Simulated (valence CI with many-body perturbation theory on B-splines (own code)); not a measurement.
## Rg⁷⁰⁺: magnetic and hyperfine properties of the levels

Computed by valence CI with perturbative core correlation (CI+MBPT): five valence electrons over a frozen Dirac-Fock core [Kr], a basis of 7 s, 7 p, 8 d, 6 f, 4 g, 1 h functions for each j, with the one-electron correlation potential Σ1, the two-electron term Σ2, the three-electron term Σ3, Breit, model QED; selected CI, second order for the rest (own B-spline code, finite nucleus).

The last digits are not significant, and no measured levels were compared; by estimate large intervals hold to a few tenths of a per cent, small ones and those within an open d or f shell to about a per cent. The list stops below the first excitations out of the core. Only levels of the ground parity were solved; by the run's estimate the other parity begins above the list, which can be wrong where configurations are misplaced. The start configuration was taken from a lighter ion of the sequence.

A/g_I is the dipole constant over the nuclear g factor μ/I (μ in nuclear magnetons, uniformly magnetised nucleus), B/Q the quadrupole constant per barn. Both hold the static response of the core; the bare values leave it out. Large factors of s and p1/2 electrons are usually good to 5 to 10 %; those of open d and f shells near neutrality can be off by tens of per cent, and small factors of p3/2, d and f electrons come from cancelling terms and can be off by a factor of two or in sign, in half-filled shells by more. B is blank for J = 1/2, where it vanishes, and for nearly pure S terms. Energies count from the lowest level.

Levels are named by their leading jj configuration (3d3/2^4 stands for four electrons in 3d with j = 3/2), which in mixed levels can hold well under half, so a name can repeat and another be missing. Letters in brackets count levels of one name in rising energy.

| Level | E (eV) | g | A/g_I (MHz) | A/g_I bare | B/Q (MHz/b) | B/Q bare |
| --- | --- | --- | --- | --- | --- | --- |
| (4d3/2^4 4d5/2) J=5/2 | 0.00 | 1.211 | 47100 | 50700 | 111000 | 106000 |
| (4d3/2^3 4d5/2^2) J=5/2 [a] | 140.54 | 1.307 | 22700 | 27000 | 31100 | 29100 |
| (4d3/2^3 4d5/2^2) J=7/2 [a] | 148.08 | 1.168 | 53000 | 55800 | 132000 | 128000 |
| (4d3/2^3 4d5/2^2) J=11/2 | 149.47 | 1.084 | 74700 | 76800 | -28700 | -29500 |
| (4d3/2^3 4d5/2^2) J=3/2 [a] | 149.51 | 1.096 | 75500 | 78000 | 100000 | 96700 |
| (4d3/2^3 4d5/2^2) J=9/2 | 153.27 | 1.122 | 65000 | 67400 | 127000 | 122000 |
| (4d3/2^3 4d5/2^2) J=5/2 [b] | 156.14 | 1.114 | 67400 | 69800 | -13900 | -13100 |
| (4d3/2^3 4d5/2^2) J=7/2 [b] | 158.72 | 1.048 | 83700 | 85500 | -151000 | -145000 |
| (4d3/2^3 4d5/2^2) J=1/2 | 159.90 | 1.667 | -53200 | -44800 |  |  |
| (4d3/2^3 4d5/2^2) J=3/2 [b] | 172.37 | 0.813 | 137000 | 136000 | -146000 | -141000 |

The calculation behind this needed 1.8 min of wall time on one thread of Arm Neoverse V2. The host was shared with other jobs, which can slow a run.
